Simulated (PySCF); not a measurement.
Basis and Hamiltonian dependence of the excitation energy of At²⁺

At²⁺ [Xe] 4f14 5d10 6s2 6p3 (4S) → At²⁺ [Xe] 4f14 5d10 6s1 6p3 6d1 (6D). All values are computed (PySCF 2.14, energy differences of UHF-based or UKS calculations, no spin-orbit coupling). Values in eV.

```
                                                              basis    Hamiltonian  functions     UHF  MP2 (valence)  CCSD(T) (valence)
            def2-TZVPPD with the def2 core potential (60 electrons)            ECP         59  22.894         23.831             23.987
                                     aug-cc-pwCVTZ-PP with ECP60MDF            ECP         96  22.844         23.830             23.956
                                                    aug-cc-pVQZ-DK3  spin-free X2C        118  22.893         23.861             23.970
aug-cc-pwCVTZ-DK3 with one added diffuse shell each of s, d, f type  spin-free X2C        138  22.899            n/a                n/a
```

Frozen in the all-electron rows: valence: [Xe] 4f14 5d10; with a core potential, the same shells as far as they lie outside it.

Spin-orbit coupling is strong in these open shells (close to jj coupling), so the scalar numbers refer to model states.
